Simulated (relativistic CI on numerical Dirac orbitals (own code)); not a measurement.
## Calculated levels, Bh⁵⁸⁺

Computed by Dirac-Coulomb-Breit CI, separate exchange-only KLI orbitals for each configuration, a model potential for QED, unscaled Slater integrals (own radial code, finite nucleus).

CI space (outside the closed core [Ar] 3d10): 4s2 4p6 4d10 4f3, 4s2 4p6 4d9 4f4, 4s2 4p5 4d10 4f4, 4s2 4p6 4d10 4f2 5s, 4s2 4p6 4d10 4f2 5p, 4s2 4p4 4d10 4f5, 4s2 4p6 4d10 4f 5s2, 4s 4p6 4d10 4f4, 4s2 4p6 4d9 4f3 5s, 4s2 4p6 4d10 4f 5s 5p, 4s2 4p6 4d10 4f2 5d, 4s2 4p6 4d9 4f2 5s2, 4s2 4p6 4d9 4f3 5p, 4s2 4p6 4d10 4f 5s 5d, 4s2 4p6 4d10 4f 5p2, 4s2 4p6 4d10 4f2 5f, 4p6 4d10 4f5, 4s2 4p6 4d10 4f2 5g, 4s2 4p6 4d10 4f 5p 5d, 4s2 4p6 4d10 4f2 6s, 4s2 4p5 4d10 4f3 5s, 4s2 4p5 4d10 4f2 5s2, 4s2 4p6 4d10 4f 5d2, 4s2 4p6 4d10 4f2 6p, 4s2 4p6 4d10 4f2 6d, 4s2 4p6 4d10 4f2 6g, 4s 4p6 4d10 4f2 5s2, 4s2 4p6 4d10 4f2 7s, 4p6 4d10 4f4 5s. Levels of other configurations are missing.

The lowest level is 4s2 4p6 4d10 4f3 4I°_9/2, with 56 % of that term; Hund's rules for 4s2 4p6 4d10 4f3 give 4I° with J = 9/2, in agreement.

```tsv
No.	Configuration	Term	J	E (cm⁻¹)	%	Next component (%)
1	4s2 4p6 4d10 4f3	4I°	9/2	0	56	35 2H°
2	4s2 4p6 4d10 4f3	2D°	3/2	80006	45	31 4F°
3	4s2 4p6 4d10 4f3	4G°	5/2	131644	39	39 2F°
4	4s2 4p6 4d10 4f3	4I°	11/2	260462	85	13 2H°
5	4s2 4p6 4d10 4f3	2G°	9/2	300384	35	32 4I°
6	4s2 4p6 4d10 4f3	2K°	13/2	329309	59	28 4I°
7	4s2 4p6 4d10 4f3	4F°	5/2	332225	63	22 2D°
8	4s2 4p6 4d10 4f3	2G°	7/2	335284	54	22 4G°
9	4s2 4p6 4d10 4f3	4S°	3/2	335494	35	33 4F°
10	4s2 4p6 4d10 4f3	2L°	15/2	365079	51	39 2K°
11	4s2 4p6 4d10 4f3	4G°	7/2	373330	57	20 2F°
12	4s2 4p6 4d10 4f3	4D°	5/2	395266	38	31 2D°
13	4s2 4p6 4d10 4f3	4D°	1/2	395614	65	35 2P°
14	4s2 4p6 4d10 4f3	4D°	3/2	396514	42	37 2D°
15	4s2 4p6 4d10 4f3	2I°	11/2	397548	45	42 2H°
16	4s2 4p6 4d10 4f3	2H°	9/2	429233	39	30 2G°
17	4s2 4p6 4d10 4f3	4D°	7/2	550792	38	38 2F°
18	4s2 4p6 4d10 4f3	4I°	13/2	551438	72	26 2K°
19	4s2 4p6 4d10 4f3	2H°	9/2	593516	41	35 4F°
20	4s2 4p6 4d10 4f3	4I°	15/2	603258	47	39 2L°
21	4s2 4p6 4d10 4f3	2H°	11/2	605096	65	19 4G°
22	4s2 4p6 4d10 4f3	4F°	7/2	608425	49	40 2G°
23	4s2 4p6 4d10 4f3	4S°	3/2	620027	41	29 2D°
24	4s2 4p6 4d10 4f3	2D°	5/2	643702	67	23 4F°
25	4s2 4p6 4d10 4f3	4G°	9/2	645363	50	30 2H°
26	4s2 4p6 4d10 4f3	2I°	11/2	664522	38	33 4G°
27	4s2 4p6 4d10 4f3	2P°	1/2	664539	65	35 4D°
28	4s2 4p6 4d10 4f3	2I°	13/2	669114	84	15 2K°
29	4s2 4p6 4d10 4f3	2L°	17/2	677720	100	
30	4s2 4p6 4d10 4f3	2D°	3/2	687938	45	41 4D°
```

Energies count from the lowest computed level; ° marks odd parity.

The mean weight of the leading LS term, summed over parents, in these 30 levels is 54 %, and that of the leading jj configuration (from the same eigenvectors) 98 %, so jj coupling describes them better and the LS labels are nominal.

At this charge energies of transitions that change n are usually good to better than 1 %, and those within a shell (Δn = 0) to a few per cent.

LS names give the leading component of a level, which can be under half, so a name can repeat, a term be missing and a line seem to break the LS rules.

Time and hardware: the calculation behind this needed 21 s on one thread (processor not recorded).
